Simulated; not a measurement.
Compare A (`C[SiH2]C(F)Cl`) with its isomer B (`C[SiH](F)CCl`).

Computed with an electronic-structure code on PBE0-D4/def2-TZVP structures; ΔE is electronic, products minus reactants. CCSD(T)/CBS adds triple-zeta CCSD(T) − MP2 to the extrapolated MP2 energy (def2 sets, frozen cores). DFT in def2-TZVPP. B3LYP here is the variant with VWN-RPA as its local correlation; programs differ in this. Each species was taken in one conformer, which may not be the lowest.

Problem. Which is lower in electronic energy at CCSD(T)/CBS, and by how much? (An estimate is asked.)

Solution. The program gave: B, by 239.0 kJ/mol.

Problem. Give E(B) − E(A) in kJ/mol with B3LYP, MP2/def2-TZVPP, ωB97M-V, CCSD/def2-TZVPP, r2SCAN-D4, HF/def2-TZVPP, B2PLYP. (Estimate.)

Solution. Computed: B3LYP -228.0, MP2/def2-TZVPP -244.8, ωB97M-V -231.2, CCSD/def2-TZVPP -237.7, r2SCAN-D4 -228.5, HF/def2-TZVPP -242.9, B2PLYP -234.8. None reverses the order clearly.

Largest T1 diagnostic: 0.011.

From PBE to PBE0 (25 % exact exchange), in def2-TZVPP and without D4, E(B) − E(A) moves by −10.4 kJ/mol.

Wall-clock times of runs on species here (11 atoms): PBE0-D4/def2-TZVPP single point (2 runs), 2.6 to 2.9 s each; CCSD(T)/def2-TZVPP single point (2 runs), 2.3 to 2.6 min each. They ran on 4 threads of Arm Neoverse V2. The hosts were shared, and the program was a development build.
